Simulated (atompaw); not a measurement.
**Scattering properties, PAW (atompaw) potential for neodymium**

| Property | Result |
| --- | --- |
| Element | neodymium (Nd) |
| Generator | atompaw 4.2.0.5 |
| Type | PAW |
| Functional | LDA (PW92) |
| Relativity | scalar-relativistic |
| Frozen core | [Kr] 4d10 |
| Valence charge | 14 |
| Reference configuration | 4f3.5 5s2 5p6 5d0.5 6s2 6p0 |
| Partial waves | 5s (bound): rc 1.75 bohr; 6s (bound): rc 2.35 bohr; 5p (bound): rc 2.35 bohr; 6p (bound, empty): rc 3.00 bohr; 5d (bound): rc 3.00 bohr; 5d channel at 0.95 Ry: rc 3.00 bohr; 4f (bound): rc 0.85 bohr; 4f channel at 1 Ry: rc 0.85 bohr |
| Local potential | bessel scheme, radius 2.80 bohr |
| Core correction | smooth core density matched at 2.04 bohr |
| Augmentation charge | sinc compensation charge, radius 2.90 bohr; PAW radius 3.00 bohr; waves and projectors: custom polynom2 7 10 vanderbiltortho |

The phase is arctan(r·u′/u) with u = r·R(r), unwrapped; energies in Ry, scanned from -5 to 5 Ry. A pole is an energy at which the radial function vanishes at the test radius. The pseudo phase is shifted by a multiple of π to meet the all-electron one at the reference energy, and phase errors are pseudo minus all-electron; the curves can meet again beyond the range given. Levels narrower than the energy grid can be missing from the lists of poles.

```json
{"channel": "s", "radius (bohr)": "3.01", "reference energy (Ry)": "-0.28", "poles, all-electron": "-3.03, 2.58", "poles, pseudo": "-3.03, 2.61", "unbroken range about the reference energy with phases within 0.05 rad": "the whole range", "phase error 1 Ry above the reference energy (rad)": "+0.001"}
{"channel": "p", "radius (bohr)": "3.01", "reference energy (Ry)": "-0.10", "poles, all-electron": "-1.53, 3.81", "poles, pseudo": "-1.53, 4.44", "unbroken range about the reference energy with phases within 0.05 rad": "below 1.0", "phase error 1 Ry above the reference energy (rad)": "+0.035"}
{"channel": "d", "radius (bohr)": "3.01", "reference energy (Ry)": "-0.19", "poles, all-electron": "0.61", "poles, pseudo": "0.61", "unbroken range about the reference energy with phases within 0.05 rad": "below 2.5", "phase error 1 Ry above the reference energy (rad)": "+0.000"}
{"channel": "f", "radius (bohr)": "3.01", "reference energy (Ry)": "-0.32", "poles, all-electron": "-0.28, 3.25", "poles, pseudo": "-0.26, 3.34", "unbroken range about the reference energy with phases within 0.05 rad": "not even at the reference energy", "phase error 1 Ry above the reference energy (rad)": "+0.002"}
```

A Bessel basis up to 400 Ry misses an occupied level by 0.41 Ry, so cutoffs and ghosts were not judged.

Phases in the p channel:

```csv
E (Ry),all-electron,pseudo
-5.00,1.407,1.408
-4.52,1.396,1.397
-4.04,1.382,1.383
-3.56,1.363,1.364
-3.08,1.334,1.336
-2.60,1.280,1.282
-2.12,1.084,1.087
-1.64,-1.459,-1.459
-1.16,-1.722,-1.722
-0.68,-1.815,-1.814
-0.20,-1.914,-1.914
0.28,-2.089,-2.088
0.76,-2.557,-2.539
1.24,-3.694,-3.628
1.72,-4.295,-4.251
2.20,-4.499,-4.465
2.68,-4.596,-4.566
3.16,-4.656,-4.625
3.64,-4.699,-4.665
4.12,-4.734,-4.695
4.60,-4.767,-4.720
```

Run time: the atompaw run behind this took 9.9 s (wall time) on one thread (processor not recorded).
